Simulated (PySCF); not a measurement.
**Two-component Hartree-Fock for Cf⁸¹⁺ (californium, charge +81)**

Start: [Ne] 3s2 3p5; 3p1/2 filled at m_j = -1/2, +1/2; 3p3/2 filled at m_j = -1/2, +1/2, +3/2. Calculated with PySCF 2.14 in an uncontracted even-tempered set (17 s from 34 bohr⁻², ratio 2.4; 15 p from 44 bohr⁻², ratio 2.4; 4 d from 150 bohr⁻², ratio 2.6; 4 f from 230 bohr⁻², ratio 2.6): generalised Hartree-Fock with the X2C-1e Hamiltonian and a Gaussian nucleus; one run each with spin-orbit coupling (SO) switched off, then screened by Boettger's factors.

| spinor shell | electrons | ε, spin-free (eV) | ε, screened SO (eV) | weight of nominal j (screened SO) | rms radius, screened SO (bohr) |
| --- | --- | --- | --- | --- | --- |
| 1s1/2 | 2 | -143463.2 | -143341.3 | 1.000 | 0.0138 |
| 2s1/2 | 2 | -33568.3 | -33528.3 | 1.000 | 0.0556 |
| 2p1/2 | 2 | -28699.5 | -32699.6 | 1.000 | 0.0462 |
| 2p3/2 | 4 | -28699.5 | -27343.4 | 1.000 | 0.0562 |
| 3s1/2 | 2 | -13252.4 | -13239.7 | 1.000 | 0.136 |
| 3p1/2 | 2 | -11854.9 | -12915.3 | 1.000 | 0.128 |
| 3p3/2 | 3 | -11854.9 | -11480.9 | 1.000 | 0.144 |

```tsv
quantity	spin-free	screened SO
E (hartree)	-24276.13264	-24416.33576
M_J	3/2	3/2
⟨J²⟩	3.750	3.750
⟨L²⟩	2.000	2.175
⟨S²⟩	0.750	0.925
```

Each row is a mean over spinors that exchange with the open shell spreads, by up to 40.019 eV (3s1/2).

Breit and QED terms are absent; they matter most for the inner s and p1/2 levels.

Densities and radii are taken from the X2C orbitals without a picture-change correction, which distorts them close to the nucleus.

Without spin-orbit coupling the j labels of p, d and f shells carry no meaning; the spin-free column gives the mean over the occupied spinors of each nl shell.

Of two timed runs behind this, the shorter needed 6.7 s of wall time and the longer 7.3 s, on one thread of Intel Xeon Platinum 8375C. The hosts were shared with other jobs, which can slow a run. Work shared with other runs, such as the integrals, isn't counted.
